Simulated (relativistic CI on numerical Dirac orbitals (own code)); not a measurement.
# Crystal-field levels of Md3+, 5f12

Calculated by Dirac-Coulomb-Breit CI, KLI orbitals optimised for each configuration, model QED (radiative potential, 1s self-energy scaled to tabulated hydrogen-like ionisation energies), one configuration in a parametric crystal field, unscaled Slater integrals (own radial code). With so little scaling, terms lie 10 to 35 % too far apart, which can change the order of excited levels.

Field parameters in Wybourne normalisation. The field is a parameter set, without covalency.

S and J are read from ⟨S²⟩ = S(S + 1) and ⟨J²⟩ = J(J + 1) of each level; they are not fictitious spins.

D3d, B20 = 5780, B40 = -1030, B43 = -4640, B60 = 870, B63 = -1300, B66 = 1180 cm⁻¹, the lowest 16 levels:

| E (cm⁻¹) | Degeneracy | Irrep | S | J |
| --- | --- | --- | --- | --- |
| 0.0 | 1 | A1 | 0.98 | 5.91 |
| 222 | 2 | E | 0.98 | 5.92 |
| 718 | 2 | E | 0.98 | 5.93 |
| 1140 | 1 | A2 | 0.98 | 5.94 |
| 1784 | 1 | A1 | 0.97 | 5.91 |
| 2411 | 2 | E | 0.98 | 5.96 |
| 3284 | 2 | E | 0.98 | 5.99 |
| 3595 | 1 | A2 | 0.97 | 5.89 |
| 3607 | 1 | A1 | 0.97 | 5.88 |
| 5733 | 2 | E | 0.74 | 4.09 |
| 5911 | 1 | A1 | 0.74 | 4.19 |
| 6725 | 2 | E | 0.75 | 4.07 |
| 6924 | 1 | A2 | 0.78 | 4.24 |
| 7038 | 2 | E | 0.76 | 4.07 |
| 7236 | 1 | A1 | 0.76 | 4.19 |
| 15542 | 2 | E | 0.96 | 4.63 |

C2v, B20 = -1970, B22 = -480, B40 = -1190, B42 = 1290, B44 = -150, B60 = -980, B62 = 210, B64 = -1330, B66 = 370 cm⁻¹, the lowest 16 levels:

```
E (cm⁻¹)  Degeneracy     S     J
     0.0           1  0.98  5.99
    14.8           1  0.98  5.99
     372           1  0.98  5.99
     400           1  0.98  6.00
     630           1  0.98  5.97
     663           1  0.98  5.98
     909           1  0.98  6.00
     922           1  0.98  6.00
    1214           1  0.98  6.00
    1229           1  0.98  5.99
    1328           1  0.98  5.98
    1346           1  0.98  5.99
    1353           1  0.98  5.98
    4931           1  0.74  4.01
    5020           1  0.74  4.02
    5093           1  0.75  4.04
```

C2v, B20 = -1100, B22 = -620, B40 = -520, B42 = 1050, B44 = 530, B60 = 570, B62 = -390, B64 = 130, B66 = 1380 cm⁻¹, the lowest 16 levels:

| E (cm⁻¹) | Degeneracy | S | J |
| --- | --- | --- | --- |
| 0.0 | 1 | 0.98 | 5.99 |
| 22.9 | 1 | 0.98 | 5.99 |
| 254 | 1 | 0.98 | 5.98 |
| 256 | 1 | 0.98 | 5.99 |
| 404 | 1 | 0.98 | 6.00 |
| 422 | 1 | 0.98 | 6.00 |
| 514 | 1 | 0.98 | 6.00 |
| 652 | 1 | 0.98 | 6.00 |
| 657 | 1 | 0.98 | 6.00 |
| 662 | 1 | 0.98 | 6.00 |
| 663 | 1 | 0.98 | 6.00 |
| 1215 | 1 | 0.98 | 6.00 |
| 1219 | 1 | 0.98 | 6.00 |
| 4712 | 1 | 0.74 | 4.01 |
| 4770 | 1 | 0.74 | 4.02 |
| 4812 | 1 | 0.74 | 4.00 |

The next free-ion level lies 4427 cm⁻¹ above the lowest; the field splits the ground level into components whose J stays near 6 as long as their spread is small against that gap.

Levels of this model without a field, named by their leading LS term: 3H_6 0, 3F_4 4427, 3H_5 15212, 3F_2 16447, 3H_4 19688, 3F_3 20984, 3P_2 33258, 3H_4 34274 cm⁻¹.
